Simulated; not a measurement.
```yaml
crystal:
  periodic: [false, false, false]
  atoms:
    - {symbol: Cu, position_ang: [-0.413920, -0.716132, 0.416830]}
    - {symbol: O, position_ang: [1.518126, -0.372379, 0.425216]}
    - {symbol: C, position_ang: [1.976106, 0.822582, 0.441433]}
    - {symbol: C, position_ang: [3.490617, 0.932098, 0.444980]}
    - {symbol: C, position_ang: [1.209776, 2.016727, 0.458328]}
    - {symbol: C, position_ang: [-0.205516, 2.118171, 0.469342]}
    - {symbol: C, position_ang: [-0.833741, 3.500397, 0.490807]}
    - {symbol: O, position_ang: [-1.035975, 1.144383, 0.460439]}
    - {symbol: H, position_ang: [3.854094, 1.976527, 0.437826]}
    - {symbol: H, position_ang: [3.893233, 0.413711, 1.339902]}
    - {symbol: H, position_ang: [3.898948, 0.397145, -0.437236]}
    - {symbol: H, position_ang: [1.771046, 2.961637, 0.468906]}
    - {symbol: H, position_ang: [-0.090356, 4.318973, 0.508047]}
    - {symbol: H, position_ang: [-1.494493, 3.588852, 1.377816]}
    - {symbol: H, position_ang: [-1.485943, 3.620414, -0.399094]}
    - {symbol: S, position_ang: [-1.508256, -2.566889, 0.323981]}
    - {symbol: C, position_ang: [-0.575323, -3.673266, -0.797971]}
    - {symbol: C, position_ang: [-2.986882, -2.258467, -0.711496]}
    - {symbol: H, position_ang: [-0.383995, -3.177223, -1.768735]}
    - {symbol: H, position_ang: [-1.127156, -4.622625, -0.948851]}
    - {symbol: H, position_ang: [0.390140, -3.876062, -0.298427]}
    - {symbol: H, position_ang: [-2.699380, -1.816687, -1.684698]}
    - {symbol: H, position_ang: [-3.553447, -3.198916, -0.863469]}
    - {symbol: H, position_ang: [-3.607700, -1.532953, -0.153868]}
basis:
  gaussian: {orbitals: def2-TZVP, fitting: {mean_field: def2-universal-jkfit}}
total_charge: 1
magnetization: {spin_polarized: true, initial_magnetization: 1}
hamiltonian: {xc: {name: RPBE}}
```

```sh
$ dft run in.yaml --threads 2 --pin off --events-out ev --progress --plain --max-ram 32768MiB --backend cuda --devices 0, --max-vram 18GiB
```

Shortened log:

```
Functional definition: RPBE
1305 factors; integrals over basis functions are off by at most 8.7e-1 eV
mean field evaluation 1: about -66994.8969 eV, gradient 1.1e2 eV
mean field evaluation 2: about -65642.8267 eV, gradient 5.5e2 eV
mean field evaluation 4: about -66935.0557 eV, gradient 2.2e2 eV
mean field evaluation 8: about -67039.3846 eV, gradient 9.0e0 eV
mean field evaluation 16: about -67039.7399 eV, gradient 1.1e-5 eV
mean field evaluation 32: about -67039.7075 eV, gradient 2.8e0 eV
mean field -67039.73990477 eV, -2463.6650003326 hartree, gradient 1.1e-5 eV, S^2 0.752536; 8 other end points of the search recorded, 0 dependent functions left out
reference -67039.73997269 eV, -2463.6650028287 hartree; 58, 57 occupied and 381, 382 virtual orbitals, 1305 factors
Total energy: -67039.73997269 eV, -2463.6650028287 hartree
```

Run time 15 s (2 threads of AMD EPYC 7R13 on a shared host and a share (18 GiB) of an NVIDIA H100 80GB HBM3), peak host memory 0.99 GiB.
